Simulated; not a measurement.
Results of a calculation; reference values are marked as such.
Sn2+, 48 electrons, occupied as [Kr] 4d10 5s1.75 5p0.25 (fractional occupations, a model configuration). Code: a radial shooting solver on a logarithmic mesh with Libxc functionals. Model: scalar-relativistic Kohn-Sham, BLYP, spin-polarised, spherical densities, point nucleus; open shells are filled with parallel spins first (spin-orbit coupling, left out, can overturn this in heavy ions).

Normalised radial functions P(r) = r R(r), r in bohr:

| r | 5s down | 5p up | 5p down |
|---|---|---|---|
| 0.002513 | 0.0419 | 0.0015 | 0.0015 |
| 0.003406 | 0.0530 | 0.0026 | 0.0026 |
| 0.004654 | 0.0661 | 0.0046 | 0.0045 |
| 0.006307 | 0.0797 | 0.0077 | 0.0077 |
| 0.008548 | 0.0926 | 0.0130 | 0.0129 |
| 0.01168 | 0.1015 | 0.0217 | 0.0216 |
| 0.01583 | 0.1009 | 0.0349 | 0.0347 |
| 0.02145 | 0.0842 | 0.0541 | 0.0539 |
| 0.02907 | 0.0447 | 0.0797 | 0.0793 |
| 0.03971 | -0.0216 | 0.1094 | 0.1088 |
| 0.05382 | -0.1001 | 0.1323 | 0.1316 |
| 0.07294 | -0.1601 | 0.1313 | 0.1306 |
| 0.09965 | -0.1507 | 0.0826 | 0.0821 |
| 0.1351 | -0.0365 | -0.0202 | -0.0201 |
| 0.183 | 0.1435 | -0.1441 | -0.1434 |
| 0.2501 | 0.2510 | -0.2030 | -0.2019 |
| 0.3389 | 0.1296 | -0.1052 | -0.1046 |
| 0.4593 | -0.1775 | 0.1244 | 0.1239 |
| 0.6275 | -0.3852 | 0.3117 | 0.3100 |
| 0.8504 | -0.2060 | 0.2432 | 0.2415 |
| 1.152 | 0.2693 | -0.0827 | -0.0832 |
| 1.574 | 0.6890 | -0.4762 | -0.4743 |
| 2.134 | 0.7608 | -0.6871 | -0.6826 |
| 2.892 | 0.5289 | -0.6230 | -0.6213 |
| 3.951 | 0.2258 | -0.3661 | -0.3713 |
| 5.354 | 0.0554 | -0.1324 | -0.1377 |
| 7.257 | 0.0065 | -0.0258 | -0.0276 |
| 9.914 | 0.0003 | -0.0021 | -0.0023 |
| 13.44 | 0.0000 | -0.0001 | -0.0001 |

5s down: eigenvalue -26.165 eV, 4 radial nodes at r = 0.0363, 0.144, 0.389, 0.981 bohr, <r> = 2.22 bohr, 90 % of the charge inside 3.23 bohr. 5p up: eigenvalue -18.245 eV, 3 radial nodes at r = 0.128, 0.394, 1.08 bohr, <r> = 2.67 bohr, 90 % of the charge inside 3.91 bohr. 5p down (empty): eigenvalue -17.866 eV, 3 radial nodes at r = 0.128, 0.394, 1.08 bohr, <r> = 2.68 bohr, 90 % of the charge inside 3.94 bohr.

The calculation behind this took 0.32 s of wall time on one thread (processor not recorded).
